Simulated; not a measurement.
Born–Oppenheimer molecular dynamics of ClH5Sn (7 atoms, charge 0, multiplicity 1). It starts at the highest image of a converged band. Of that band: A vibrational analysis at the climbing image gives 2 clearly imaginary modes (958i, 132i cm⁻¹): a point of higher order. A lower path may pass nearby, or the ends, which weren't checked, may share the extra mode.

Computed with RKS PBE-D4/def2-mTZVP.

```json
{"ensemble": "NVE (velocity Verlet)", "time step": "0.5 fs", "steps asked": "200", "starting velocities drawn for": "300 K", "seed": "11454"}
```

First frame:

```xyz
7
Properties=species:S:1:pos:R:3
Sn -0.242 0.000 -0.208
Cl 0.003 0.000 2.708
H 1.462 0.000 0.003
H -0.786 1.458 -0.944
H -0.786 -1.458 -0.944
H -1.867 0.000 0.947
H -1.341 0.000 1.756
```

Q: What does the run give?

A: All steps were run.

- steps done: 200
- time covered: 100 fs
- mean temperature over the second half: 1571 K
- spread of the potential energy over the second half: 10.4 meV per atom
- mean potential energy of the second half above the start: -117.4 meV per atom

The conserved energy stayed within 0.17 meV per atom of its start (net change 0.13 meV per atom), so the integration is sound. The kinetic energy rose, since the run started high on the potential surface and went downhill. It ends in pieces (ClH + H4Sn), so much of that is their flight and rotation, not heat. A run of 0.1 ps of so small a system gives no equilibrium averages. The orbitals stay closed-shell, which can raise the energy where a bond breaks towards radicals; this wasn't checked here.

Q: What happens to the structure?

A: Between its relaxed ends the band would form Sn1–H6, Cl2–H7 and break Sn1–Cl2, H6–H7. These pairs go: Sn1–H6 1.99 → 1.86 Å, Cl2–H7 1.65 → 1.24 Å, Sn1–Cl2 2.93 → 4.55 Å, H6–H7 0.96 → 4.35 Å. In the last frame they stand as after the step (other bonds may differ from the relaxed reactants and products). It ends as ClH + H4Sn. Pairs count as bonded within 1.25 times the sum of covalent radii (0.12 Å more for H–H). The details hang on the random start.

Q: How do temperature and energy run in time?

A: 
| time (fs) | T (K) | potential energy less start (eV) | conserved less start (meV/atom) |
| --- | --- | --- | --- |
| 0 | 300 | 0.000 | 0.00 |
| 5 | 174 | 0.082 | 0.07 |
| 10 | 294 | 0.004 | 0.04 |
| 15 | 393 | -0.060 | 0.07 |
| 20 | 691 | -0.253 | 0.02 |
| 25 | 953 | -0.422 | -0.07 |
| 30 | 827 | -0.340 | 0.04 |
| 35 | 982 | -0.441 | 0.00 |
| 40 | 1115 | -0.527 | 0.03 |
| 45 | 1319 | -0.658 | -0.01 |
| 50 | 1456 | -0.748 | -0.11 |
| 55 | 1400 | -0.712 | -0.07 |
| 60 | 1549 | -0.808 | -0.03 |
| 65 | 1469 | -0.755 | 0.14 |
| 70 | 1688 | -0.897 | -0.01 |
| 75 | 1530 | -0.795 | 0.01 |
| 80 | 1657 | -0.878 | -0.10 |
| 85 | 1581 | -0.828 | -0.02 |
| 90 | 1752 | -0.939 | -0.13 |
| 95 | 1592 | -0.835 | 0.02 |
| 100 | 1428 | -0.728 | 0.13 |

The run took 4.5 min on 1 thread of AMD EPYC 7R43 64-Core Processor (Zen 3), on a shared host, peak memory 0.14 GiB.
